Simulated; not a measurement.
Spin states of NbH, started linear. Each multiplicity (1, 3, 5, 7) was relaxed separately from this start (or a copy with other small noise):

```xyz
2

Nb    -0.0108    -0.0081    -0.9820
H      0.0108     0.0081     0.9820
```

Charge 0. Energies are electronic, without zero-point terms. Only these multiplicities were tried. The multiplicity alone is fixed; the spatial state is the one that the search reached.

Results with B3LYP (VWN5)/def2-TZVP with def2 ECPs (unrestricted):

| state | ΔE (kcal/mol) | <S²> | point group | bonding | Hessian |
|---|---|---|---|---|---|
| broken-symmetry M_S = 0 state | 16.6 | 1.80 | C∞v | same bonds | minimum |
| triplet | 11.4 | 2.73 | C∞v | same bonds | minimum |
| quintet | 0.0 | 6.01 | C∞v | same bonds | minimum |
| septet | 67.0 | 12.00 | C∞v | separated Nb + H (closest contact Nb···H 6.2 Å) | no bound minimum reached, the pieces drift apart |

- broken-symmetry M_S = 0 state: Bond lengths (Å): Nb1–H2 1.752.
- triplet: Distances (Å): Nb1–H2 1.757.
- quintet: Bonds (Å): Nb1–H2 1.774.
- septet: Shortest distance (Å): Nb1···H2 6.22.

Spin–orbit coupling is left out, which matters for heavy atoms.
broken-symmetry M_S = 0 state: With <S²> = 1.80, this M_S = 0 solution mixes singlet and higher spin states and is not a pure singlet.
triplet: <S²> is 2.73 against 2.00 for a pure state, so the energy is that of a mixture of spin states.
septet: Which piece holds the spin is not read from the run.
septet: Distances between the pieces and their soft modes are only loosely converged.
